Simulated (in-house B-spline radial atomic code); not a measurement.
Successive ionisation energies of uranium; each step leads to the configuration of the next row (after the last: [Xe] 4f14 5d6). NIST's values go from ground level to ground level; the uncertainty of those that are theory runs from under 0.1 % in few-electron ions to several per cent in heavy many-electron ones. Computed with a B-spline radial code for spherical atoms: non-relativistic Hartree-Fock, average of the configuration, point nuclei.

This level leaves out relativity, spin-orbit splitting included, which matters for heavy ions.

```tsv
ion	configuration	ionisation energy (eV)	tabulated value (eV)	tabulated kind	computed minus tabulated (eV)	highest orbital	largest mean radius (bohr)
U13+	[Xe] 4f14 5d10 6s1	205.8	227	tabulated theory	-21.2	6s	1.4363
U14+	[Xe] 4f14 5d10	330.1	323	tabulated theory	7.1	5d	0.84269
U15+	[Xe] 4f14 5d9	?	?	tabulated theory	?	?	?
U16+	[Xe] 4f14 5d8	?	?	tabulated theory	?	?	?
U17+	[Xe] 4f14 5d7	410.0	402	tabulated theory	8.0	5d	0.81525
```

Problem. Fill in the row of U15+.

Solution. ionisation energy (eV): 356.3; tabulated value (eV): 348; computed minus tabulated (eV): 8.3; highest orbital: 5d; largest mean radius (bohr): 0.83295.

Problem. Fill in the row of U16+.

Solution. ionisation energy (eV): 382.9; tabulated value (eV): 375; computed minus tabulated (eV): 7.9; highest orbital: 5d; largest mean radius (bohr): 0.82394.

Problem. Where is the largest jump?

Solution. From U13+ to U14+, by a factor of 1.60 (205.84 to 330.07 eV); the highest orbital goes from 6s to 5d.

Timing: 6 timed runs behind this took 0.07 to 0.13 s of wall time each (median 0.11 s), on one thread (processor not recorded).
